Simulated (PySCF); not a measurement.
# Steps of a relaxation of [Hg(MeOH)2]2+

[Hg(MeOH)2]2+ (singlet). PySCF 2.14.0, RKS r2SCAN, Hg def2-SVP with ECP60, O def2-SVP, H def2-SVP, C def2-SVP; non-relativistic Hamiltonian with scalar-relativistic core potentials where named; density fitting; no spin-orbit coupling. Origin of the start: template. Columns: position (Å) and force (eV/Å). Energies are counted from the last step; some of the 60 steps are shown. Forces carry noise of the integration grid, about 0.01 to 0.03 eV/Å.

Run from Python with OMP_NUM_THREADS=2. Where DIIS fails, smearing, a level shift and second-order steps follow.
It took 7.7 min on 2 threads of Arm Neoverse V2, on a shared host, from the converged density of the start.

```xyz
13
step 0  E = 0.240 eV
Hg   -0.0652    0.0000    0.0000    -0.20    0.00    0.00
O    -0.0652    0.0000    2.0600    -0.28   -0.52   -0.98
H    -0.4652   -0.6928    2.6100    -0.37   -0.61   -0.19
C     0.5098    0.9959    2.9100     0.76    1.29    0.98
H     1.2717    0.5356    3.5390     0.29   -0.25    0.05
H     0.9634    1.7816    2.3058     0.06    0.11   -0.19
H    -0.2698    1.4256    3.5390    -0.37    0.13    0.05
O    -0.0652    0.0000   -2.0600    -0.28    0.52    0.98
H    -0.4652    0.6928   -2.6100    -0.37    0.61    0.19
C     0.5098   -0.9959   -2.9100     0.76   -1.29   -0.98
H     1.2717   -0.5356   -3.5390     0.29    0.25   -0.05
H     0.9634   -1.7816   -2.3058     0.06   -0.11    0.19
H    -0.2698   -1.4256   -3.5390    -0.37   -0.13   -0.05
```

```xyz
13
step 20  E = 0.020 eV
Hg   -0.1905    0.0000    0.0000    -0.02    0.00    0.00
O    -0.1673    0.0668    2.0275     0.09    0.06    0.02
H    -0.8776   -0.4065    2.5002    -0.13   -0.10    0.09
C     0.6332    0.9556    2.9454    -0.06    0.02   -0.05
H     1.0857    0.2850    3.6849     0.04   -0.03    0.03
H     1.3937    1.4339    2.3212     0.04    0.04    0.04
H    -0.0604    1.6817    3.3901     0.03   -0.01   -0.06
O    -0.1673   -0.0668   -2.0275     0.09   -0.06   -0.02
H    -0.8776    0.4065   -2.5002    -0.13    0.10   -0.09
C     0.6332   -0.9556   -2.9454    -0.06   -0.02    0.05
H     1.0857   -0.2850   -3.6849     0.04    0.03   -0.03
H     1.3937   -1.4339   -2.3212     0.04   -0.04   -0.04
H    -0.0604   -1.6817   -3.3901     0.03    0.01    0.06
```

```xyz
13
step 39  E = -0.002 eV
Hg   -0.2596    0.0000    0.0000     0.00    0.00    0.00
O    -0.2004    0.0086    2.0422    -0.02   -0.01    0.01
H    -1.0122   -0.2846    2.5076     0.02    0.02   -0.01
C     0.6686    0.8716    2.9133     0.02    0.03    0.04
H     0.7369    0.3302    3.8687    -0.01    0.03   -0.05
H     1.6511    0.9133    2.4284    -0.04    0.01    0.01
H     0.1978    1.8584    3.0173     0.03   -0.04   -0.01
O    -0.2004   -0.0086   -2.0422    -0.02    0.01   -0.01
H    -1.0122    0.2846   -2.5076     0.02   -0.02    0.01
C     0.6686   -0.8716   -2.9133     0.02   -0.03   -0.04
H     0.7369   -0.3302   -3.8687    -0.01   -0.03    0.05
H     1.6511   -0.9133   -2.4284    -0.04   -0.01   -0.01
H     0.1978   -1.8584   -3.0173     0.03    0.04    0.01
```

Question: Where does the relaxation end?

Answer: It stopped unconverged at step 59:
```xyz
13
step 59  E = 0
Hg   -0.2861    0.0000    0.0000
O    -0.2340    0.0312    2.0429
H    -1.0659   -0.1997    2.5076
C     0.6875    0.8461    2.9081
H     0.6842    0.3344    3.8803
H     1.6797    0.7855    2.4480
H     0.3034    1.8716    2.9692
O    -0.2340   -0.0312   -2.0429
H    -1.0659    0.1997   -2.5076
C     0.6875   -0.8461   -2.9081
H     0.6842   -0.3344   -3.8803
H     1.6797   -0.7855   -2.4480
H     0.3034   -1.8716   -2.9692
```
